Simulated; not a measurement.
The numbers below are computed, except where a source is named.
Species: the radon ion Rn71+. Configuration: [Ne] 3s2 3p3 (the NIST ground configuration).

Level of theory: non-relativistic Kohn-Sham, PBE, spin-polarised, spherical densities, point nucleus; open shells are filled with parallel spins first (spin-orbit coupling, left out, can overturn this in heavy ions); relativity is left out, which matters for an element this heavy (a radial shooting solver on a logarithmic mesh with Libxc functionals).

Energy parts (hartree):
part                       energy
total                 -15682.3501
kinetic                15681.6963
electron-nucleus      -32492.1933
Hartree                 1299.8369
exchange-correlation    -171.6899

Orbitals (lengths in bohr, moments of r in powers of bohr; <r^-3> diverges for s and p1/2; r(90%) holds 90 % of the orbital's charge):
| orbital | occ. | eigenvalue (hartree) | <r^-3> | r(90%) | <r> |
|---|---|---|---|---|---|
| 1s up | 1 | -3432.922 | - | 0.0312 | 0.01759 |
| 1s down | 1 | -3432.460 | - | 0.0312 | 0.01759 |
| 2s up | 1 | -762.6238 | - | 0.111 | 0.07293 |
| 2s down | 1 | -762.2727 | - | 0.111 | 0.07290 |
| 2p up | 3 | -746.3202 | 23300 | 0.0989 | 0.06150 |
| 2p down | 3 | -745.8289 | 23290 | 0.0988 | 0.06150 |
| 3s up | 1 | -317.3972 | - | 0.246 | 0.1705 |
| 3s down | 1 | -315.8962 | - | 0.246 | 0.1707 |
| 3p up | 3 | -311.1437 | 6228 | 0.236 | 0.1604 |
| 3p down | 0 | -309.6072 | 6222 | 0.237 | 0.1606 |
| 3d up | 0 | -301.5049 | 1143 | 0.208 | 0.1375 |
| 3d down | 0 | -300.2785 | 1149 | 0.208 | 0.1373 |
| 4s up | 0 | -172.4469 | - | 0.436 | 0.3109 |
| 4s down | 0 | -171.9100 | - | 0.437 | 0.3114 |

The highest occupied level is 3p up at -8466.7 eV. For comparison, the ionisation energy in NIST's Atomic Spectra Database is 8710 eV (theoretical). In exact Kohn-Sham theory the highest level is minus the ionisation energy, but local and semilocal functionals leave it too shallow, through self-interaction and a potential that decays too fast; potentials with the right tail come closer. The electron density at the nucleus is 4.582e+05 e/bohr^3. Virial ratio -V/T = 2.00004. Spin moment in Bohr magnetons: 3.

Cost: the run behind this needed 0.11 s of wall time on one thread (processor not recorded).
